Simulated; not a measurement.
Values are calculated unless marked as measured or tabulated.
Species: the lanthanum ion La2+. Configuration: [Xe] 5d1. Code: a radial shooting solver on a logarithmic mesh with Libxc functionals. Model: scalar-relativistic Kohn-Sham, PBEsol, spin-unpolarised, spherical densities, finite nucleus; Fermi nuclear charge, rms radius 4.855 fm.

Normalised radial functions P(r) = r R(r), r in bohr:

r,5d,6s
0.001391,0.0000,0.0179
0.002176,0.0000,0.0256
0.003434,0.0000,0.0358
0.005375,0.0001,0.0473
0.00848,0.0005,0.0576
0.01327,0.0018,0.0593
0.02094,0.0058,0.0405
0.03304,0.0179,-0.0092
0.05171,0.0480,-0.0745
0.08159,0.1096,-0.0908
0.1277,0.1851,0.0152
0.2015,0.1814,0.1405
0.3153,-0.0208,0.0109
0.4975,-0.2910,-0.2068
0.785,-0.1873,0.0434
1.229,0.3129,0.3290
1.939,0.6771,-0.0788
3.034,0.5491,-0.5873
4.787,0.2053,-0.4386
7.493,0.0275,-0.0924
11.82,0.0007,-0.0034

5d: eigenvalue -14.661 eV, 2 radial nodes at r = 0.305, 0.948 bohr, <r> = 2.58 bohr, 90 % of the charge inside 3.89 bohr. 6s (empty): eigenvalue -13.386 eV, 5 radial nodes at r = 0.0309, 0.122, 0.321, 0.750, 1.83 bohr, <r> = 3.75 bohr, 90 % of the charge inside 5.34 bohr.

The calculation behind this took 0.16 s (wall time) on one thread (processor not recorded).
